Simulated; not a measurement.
Reactions of `[SiH3][Ga]([Cl])[Cl]`.

Computed with an electronic-structure code on PBE0-D4/def2-TZVP structures; ΔE is electronic, products minus reactants. CCSD(T)/CBS is the MP2 limit (def2-TZVPP, def2-QZVPP) plus CCSD(T) − MP2 in def2-TZVPP, frozen cores. This one scheme is used for every species, atoms too. Functionals use def2-TZVPP. B3LYP here is the variant with VWN-RPA as its local correlation; programs differ in this. No spin–orbit coupling; open shells (•) take unrestricted orbitals. Spin–orbit coupling would lower the free atoms: a little for Cl, Si; clearly for Ga. def2 core potentials past Kr. For Ga, I, Se, Te outer-core shells are correlated without core-valence functions, so the limit isn't a true one: a few kJ/mol of doubt a bond, and 10 to 20 or more in all where bonds break to atoms. Scalar relativity is left out up to krypton. One conformer a species, not always the lowest.

```json
{"reaction": "`[SiH3][Ga]([Cl])[Cl]` + `O[SiH]([SiH3])Cl` → `O[Si]([SiH3])([SiH3])Cl` + `[Cl][GaH][Cl]`", "B3LYP-D4 (eV)": "0.32", "CCSD/CBS(def2) (eV)": "0.34"}
{"reaction": "`[SiH3][Ga]([Cl])[Cl]` + `C[SiH2][TeH]` → `C[SiH2][Te][SiH3]` + `[Cl][GaH][Cl]`", "B3LYP-D4 (eV)": "-0.30", "CCSD/CBS(def2) (eV)": "-0.36"}
{"reaction": "`[SiH3][Ga]([Cl])[Cl]` + HI → `[Cl][Ga]([Cl])[I]` + SiH₄", "B3LYP-D4 (eV)": "-0.93", "CCSD/CBS(def2) (eV)": "-0.98"}
{"reaction": "`[SiH3][Ga]([Cl])[Cl]` + H₂O → `[OH][Ga]([Cl])[Cl]` + SiH₄", "B3LYP-D4 (eV)": "-0.19", "CCSD/CBS(def2) (eV)": "-0.21"}
{"reaction": "`[SiH3][Ga]([Cl])[Cl]` + H₂Se → `[Cl][Ga]([Cl])[SeH]` + SiH₄", "B3LYP-D4 (eV)": "-0.73", "CCSD/CBS(def2) (eV)": "-0.77"}
{"reaction": "`[SiH3][Ga]([Cl])[Cl]` + `N=CF` → `F/C=N/[SiH3]` + `[Cl][GaH][Cl]`", "B3LYP-D4 (eV)": "-0.16", "CCSD/CBS(def2) (eV)": "-0.18"}
{"reaction": "`[SiH3][Ga]([Cl])[Cl]` + `CC(F)S` → `CC(F)S[SiH3]` + `[Cl][GaH][Cl]`", "B3LYP-D4 (eV)": "-0.18", "CCSD/CBS(def2) (eV)": "-0.21"}
{"reaction": "`[SiH3][Ga]([Cl])[Cl]` → `[Cl][GaH][Cl]` + `[SiH2]`", "B3LYP-D4 (eV)": "2.75", "CCSD/CBS(def2) (eV)": "2.70"}
{"reaction": "`[SiH3][Ga]([Cl])[Cl]` + H₂ → `[SiH3][GaH][Cl]` + HCl", "B3LYP-D4 (eV)": "1.14", "CCSD/CBS(def2) (eV)": "1.09"}
{"reaction": "`[SiH3][Ga]([Cl])[Cl]` → 2 Cl• + Ga• + 3 H• + Si•", "B3LYP-D4 (eV)": "19.75", "CCSD/CBS(def2) (eV)": "19.87"}
```

Problem. Give the CCSD(T)/CBS values in the same order. (Estimate.)

Solution. The program gave: 0.33, -0.37, -0.97, -0.20, -0.77, -0.17, -0.21, 2.76, 1.13, 20.16 eV.

Largest T1 diagnostic: 0.014, for `[SiH2]`.

Wall-clock times of runs on species here (2 to 12 atoms): PBE0-D4/def2-TZVPP single point (21 runs), 0.05 to 20 s each on 2 to 4 threads; CCSD(T)/def2-QZVPP single point (10 runs), 0.15 s to 5.7 min each on 2 threads, plus one NVIDIA H100 GPU for 2 of the runs; PBE0-D4/def2-TZVP relaxation (21 runs), 0.15 to 82 s each on 2 to 4 threads, plus one NVIDIA H100 GPU for 2 of the runs; PBE0-D4/def2-TZVP vibrational analysis (20 runs), 0.15 s to 4.3 min each on 2 to 4 threads, plus one NVIDIA H100 GPU for 2 of the runs. They ran on various AMD EPYC, Arm Neoverse and Intel Xeon processors (where recorded). Some hosts and some GPUs were shared, so the times are rough. The program was a development build.
